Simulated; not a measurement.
The vanadium ion V+, configuration [Ar] 3d4 (the NIST ground configuration). Calculated with a radial shooting solver on a logarithmic mesh with Libxc functionals: non-relativistic Kohn-Sham, PBE, spin-polarised, spherical densities, point nucleus; open shells are filled with parallel spins first.

Radial electron density D(r) = 4 pi r^2 rho(r):

r (bohr)  D(r) (e/bohr)  spin D(r)
0.006029          2.831  -0.000274
0.007726          4.300  -0.000416
0.009981          6.469  -0.000626
0.01289           9.445  -0.000915
0.01652           13.14   -0.00128
0.02134           17.59   -0.00172
0.02757           22.14   -0.00221
0.03561           25.76   -0.00272
0.04563           27.27   -0.00326
0.05895           26.13   -0.00406
0.07614           23.08   -0.00530
0.09758           20.77   -0.00614
0.126             21.79   -0.00150
0.1628            26.19     0.0250
0.2086            29.50      0.105
0.2695            26.81      0.297
0.3482            18.24      0.653
0.4461            10.81       1.17
0.5763            9.353       1.80
0.7444            11.50       2.33
0.954             11.30       2.48
1.232             7.728       2.20
1.592             3.838       1.62
2.04              1.608       1.02
2.635            0.6104      0.522
3.404            0.2147      0.208
4.362           0.06248     0.0622
5.634           0.01141     0.0114

D(r) has 3 maxima, at r = 0.0467, 0.217, 0.833 bohr, and minima at 0.104, 0.536 bohr, inside which lie 2.13, 10.53 electrons.

The calculation behind this took 0.08 s of wall time on one thread (processor not recorded).
